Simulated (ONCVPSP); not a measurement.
Building the ONCV potential for boron (PBE, scalar-relativistic).

```
Element                 : boron
Generator               : ONCVPSP 4.0.1
Type                    : optimised norm-conserving Vanderbilt (ONCV)
Functional              : PBE
Relativity              : scalar-relativistic
Frozen core             : [He]
Valence charge          : 3
Reference configuration : 2s1.75 2p1.25
Partial waves           : 2s: rc 1.00 bohr, ncon 3, nbas 7, qcut 6.9 1/bohr, 2 projectors, debl 2.4 Ha; 2p: rc 3.20 bohr, ncon 4, nbas 7, qcut 3.9 1/bohr, 2 projectors, debl 0.8 Ha; d scattering state at 0.05 Ha: rc 3.15 bohr, ncon 4, nbas 8, qcut 3.1 1/bohr, 2 projectors, debl 2.3 Ha
Local potential         : polynomial inside 1.00 bohr (lpopt 5, dvloc0 6 Ha)
Core correction         : Teter function, fcfact 1.75, rcfact 1.5
```

Calculated quality:

```
Cutoffs needed             : 12 Ha and 90 Ha (the cutoffs (Ha) at which the residual kinetic energy of the hardest occupied pseudo-wave falls to 1 and 0.1 mHa per electron) The cutoffs count occupied waves only; projector 2 of the s channel, the hardest unoccupied one, needs 136 Ha at the loose tolerance.
Ghost test                 : ghosts flagged at negative energy: s at -87.6 eV, d at -6.0 eV; no localised positive-energy state flagged; a true bound ghost makes a file unfit for plane-wave use
Largest excitation error   : +452 meV (all-electron minus pseudo) for 2s1 2p0, out of 4 test configurations
rms error of d²Exc/dni dnj : 1.61 mHa without and 1.17 mHa with the model core
```

Generation and tests took about 6.7 s on one core of a shared server CPU.
